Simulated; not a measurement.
A series at Si: from tetramethylsilane, ligands are replaced one by one, each step taking up H–F and setting free CH₄; n counts the steps. PBE0-D4/def2-TZVP geometries.

| n | molecule | HOMO energy, ωB97M-V/def2-TZVPP (eV) |
| --- | --- | --- |
| 0 | `C[Si](C)(C)C` | ? |
| 1 | `C[Si](C)(C)F` | -10.85 |
| 2 | `C[Si](C)(F)F` | -11.23 |
| 3 | `C[Si](F)(F)F` | -12.74 |
| 4 | `F[Si](F)(F)F` | -15.29 |

Task: By hand: fit a straight line y = ȳ + b (n − n̄) to the 4 given rows and predict n = 0.

Result: n̄ = 2.500, ȳ = -12.527; Σ(n − n̄)(y − ȳ) = -7.415, Σ(n − n̄)² = 5.000, so b = -1.483 eV a step. Prediction: -12.527 + (-1.483) × (-2.500) = -8.82 eV.

Task: By hand: compare with the computed value, -10.57 eV, and give the steps along the whole series.

Result: The line misses by -1.75 eV (computed minus predicted). Steps: -0.28, -0.38, -1.51, -2.55 eV.

The steps grow at each stage, from -0.28 to -2.55 eV, so the series is curved and an end member is harder to predict than an inner one. The highest orbital can change its character along such a series. The miss is 37.1 % of the series' range.

Wall-clock times of runs on species here: PBE0-D4/def2-TZVP vibrational analysis (4 runs), 24 s to 3.1 min each. They ran on 2 to 4 threads of AMD EPYC 7B13 or Arm Neoverse V2 (where recorded). Some shared hosts; development build.
